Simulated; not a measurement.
Reactions of CH6F2Si2 (`C[SiH2][SiH](F)F`).

Calculated with an electronic-structure code (gas phase, PBE0-D4/def2-TZVP geometries, no zero-point term in ΔE). CBS: MP2 limit from def2 TZ/QZ plus the TZ coupled-cluster correction, frozen cores. This one scheme is used for every species, atoms too. DFT in def2-TZVPP. Open shells (•) are unrestricted, without spin–orbit coupling. Spin–orbit coupling would lower the free atoms: a little for C, F, Si. Bonds to Ge are less sure, by a few kJ/mol each and by 10 to 20 or more in all where they break to atoms, as the def2 sets lack core-valence functions. Scalar relativity is left out up to krypton. One conformer a species, not always the lowest.

| reaction | r2SCAN-D4 (kJ/mol) | CCSD(T)/CBS(def2) (kJ/mol) |
| --- | --- | --- |
| `C[SiH2][SiH](F)F` + `S[SiH2]Cl` → `C[SiH2]S[SiH2]Cl` + `F[SiH2]F` | -73 | -79 |
| `C[SiH2][SiH](F)F` + `N[Si]O` → `CO[Si]N` + `F[SiH](F)[SiH3]` | 89 | 90 |
| `C[SiH2][SiH](F)F` → C• + 2 F• + 6 H• + 2 Si• | 4001 | 4012 |
| `C[SiH2][SiH](F)F` + `[SH][GeH3]` → `F[SiH](F)[S][GeH3]` + `C[SiH3]` | -86 | -87 |
| `C[SiH2][SiH](F)F` + HCl → `F[SiH](F)Cl` + `C[SiH3]` | -118 | -118 |
| `C[SiH2][SiH](F)F` + `BN` → `BN[SiH](F)F` + `C[SiH3]` | -72 | -79 |
| `C[SiH2][SiH](F)F` + H–F → `F[SiH2][SiH](F)F` + CH₄ | -124 | -120 |
| `C[SiH2][SiH](F)F` + `[SiH3]S` → `F[SiH](F)S[SiH3]` + `C[SiH3]` | -83 | -83 |
| `C[SiH2][SiH](F)F` + `C=C` → `C=C[SiH2][SiH](F)F` + CH₄ | -9 | -7 |
| `C[SiH2][SiH](F)F` + H₂ → `F[SiH](F)[SiH3]` + CH₄ | -26 | -27 |

Largest T1 diagnostic: 0.014, for `N[Si]O`.

Wall-clock times of runs on species here (2 to 12 atoms): PBE0-D4/def2-TZVPP single point (22 runs), 0.05 to 3.4 s each on 2 to 4 threads, plus one NVIDIA H100 GPU for one of the runs; PBE0-D4/def2-TZVP vibrational analysis (18 runs), 0.15 s to 2.2 min each on 2 to 4 threads. They ran on various AMD EPYC, Arm Neoverse and Intel Xeon processors (where recorded). Some hosts and some GPUs were shared with other jobs. The program was a development build.
